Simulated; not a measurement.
Values are calculated unless marked as measured or tabulated.
Task: All-electron atom: Po6+ in [Xe] 4f14 5d10. Level of theory: scalar-relativistic Kohn-Sham, LDA (Slater exchange, Perdew-Wang correlation), spin-polarised, spherical densities, finite nucleus; Fermi nuclear charge, rms radius 5.5628 fm (a radial shooting solver on a logarithmic mesh with Libxc functionals). Some entries of the table are withheld. Estimate them.

orbital,occ.,eigenvalue (eV),r(max) (bohr)
1s,2,-93209.89,(1)
2s,2,-16883.74,0.05530
2p,6,-14424.90,0.04623
3s,2,-4150.867,0.1560
3p,6,-3450.501,0.1566
3d,10,-2754.956,(2)
4s,2,-1018.453,0.3497
4p,6,-788.8194,0.3698
4d,10,-529.0977,0.3749
4f,14,-243.7754,0.3340
5s,2,-241.5732,0.7518
5p,6,-175.5976,0.8375
5d,10,(3),0.9901

Result: 
(1) 1s r(max) (bohr): 0.009489
(2) 3d r(max) (bohr): 0.1275
(3) 5d eigenvalue (eV): -101.4640

Run time: the calculation behind this took 1.4 s of wall time on one thread (processor not recorded).
